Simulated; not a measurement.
Kinetic energies: the exact non-interacting value of the Kohn-Sham orbitals and orbital-free approximations, as 100 (|E| - |E exact|)/|E exact|, negative where the magnitude is too small. Species: Sn3+ [Kr] 4d10 5s1; Si3+ [Ne] 3s1; Fe3+ [Ar] 3d5; Cs+ [Xe]; Hs2+ [Rn] 5f14 6d5 7s1. All-electron calculation, non-relativistic Kohn-Sham, PBE, spin-polarised, spherical densities, point nucleus. Program: a radial shooting solver on a logarithmic mesh with Libxc functionals. Every spin shell is full or empty, so the densities are truly spherical. Functionals are evaluated on that one density, not self-consistently.

functional          Sn3+     Si3+     Fe3+      Cs+     Hs2+
exact (hartree)  6020.70  286.738  1260.47  7553.29  37552.0
Thomas-Fermi       -5.29    -7.54    -6.54    -5.17    -4.18
von Weizsacker    -58.42   -36.13   -47.83   -59.72   -68.01
TF + vW           +36.29   +56.33   +45.63   +35.11   +27.81
TF + vW/9          -0.67    -0.44    -0.75    -0.69    -0.62
TF + vW/5          +3.03    +5.23    +3.89    +2.89    +2.22
LC94               +0.08    +0.20    0.00    +0.05    +0.04
APBEK              +0.13    +0.33    +0.10    +0.09    +0.06
revAPBEK           +0.31    +0.73    +0.37    +0.26    +0.17
Perdew 92          -0.66    -0.43    -0.73    -0.68    -0.62
Thakkar            -0.56    +0.04    -0.39    -0.63    -0.85
Pearson            -0.91    -1.70    -1.30    -0.91    -0.74
LKT               +19.21   +32.75   +25.17   +18.48   +14.23
PG1               +15.10   +26.72   +20.07   +14.49   +11.06
DePristo-Kress     -0.09    +0.12    -0.07    -0.13    -0.19
Ernzerhof          -0.39    +0.32    -0.29    -0.43    -0.44

Run times: 5 timed runs behind this took 0.17 to 0.53 s of wall time each (median 0.3 s), on one thread (processor not recorded).
